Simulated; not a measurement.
Species: GaOBrH₂, charge 0, singlet. GaOBrH2 (SMILES [OH][GaH][Br]).
B3LYP-D3(BJ)/def2-TZVP minimum from the program:
```
Ga
O 1 1.7869
H 2 0.9630 1 114.06
H 1 1.5520 2 124.95 3 0.00
Br 1 2.2904 4 122.52 2 180.00
```

Total energies in hartree. Open shells are spin-unrestricted; no spin-orbit coupling. Cores are frozen in correlated methods (noble-gas shells, and filled d and f shells in the p block). No relativity. Where a partner has so few electrons that a lower coupled-cluster level is exact, that level stands in. Spin-orbit terms, left out, reach several kcal/mol for Br and I, and more for heavier atoms.

```csv
species,HF/cc-pVTZ,CCSD(T)/cc-pVTZ,HF/cc-pVQZ,CCSD(T)/cc-pVQZ,CCSDT(Q)/cc-pVTZ
1: GaOBrH2 (SMILES [OH][GaH][Br]),-4571.89746,-4572.41978,-4571.91097,-4572.47588,-4572.42137
2: Ga (doublet),-1923.26189,-1923.30928,-1923.26422,-1923.31345,-1923.30958
3: H (doublet),-0.49981,-0.49981,-0.49995,-0.49995,-0.49981
4: Br (doublet),-2572.44509,-2572.60263,-2572.44802,-2572.62195,-2572.60328
5: O (triplet),-74.81176,-74.97396,-74.81729,-74.99357,-74.97430
```

Question: Work out the atomisation energy (electronic, to ground-state atoms) in kJ/mol: take Hartree-Fock from cc-pVQZ, extrapolate the CCSD(T) correlation energy as X^-3 (X = 3, 4), and add CCSDT(Q) - CCSD(T) in cc-pVTZ. 1 hartree = 2625.5 kJ/mol.

Answer: 
Species 1: correlation (64·(-0.56491) - 27·(-0.52232))/37 = -0.59599; step -0.00159; E1 = -4571.91097 + (-0.59599) + (-0.00159) = -4572.50855
Species 2: correlation (64·(-0.04923) - 27·(-0.04739))/37 = -0.05057; step -0.00030; E2 = -1923.26422 + (-0.05057) + (-0.00030) = -1923.31509
Species 3: correlation (64·(0.00000) - 27·(0.00000))/37 = 0.00000; step +0.00000; E3 = -0.49995 + (0.00000) + (+0.00000) = -0.49995
Species 4: correlation (64·(-0.17393) - 27·(-0.15754))/37 = -0.18589; step -0.00065; E4 = -2572.44802 + (-0.18589) + (-0.00065) = -2572.63456
Species 5: correlation (64·(-0.17628) - 27·(-0.16220))/37 = -0.18655; step -0.00034; E5 = -74.81729 + (-0.18655) + (-0.00034) = -75.00418
-1·E1 +1·E2 +2·E3 +1·E4 +1·E5 = 0.55482 hartree = 1456.7 kJ/mol.
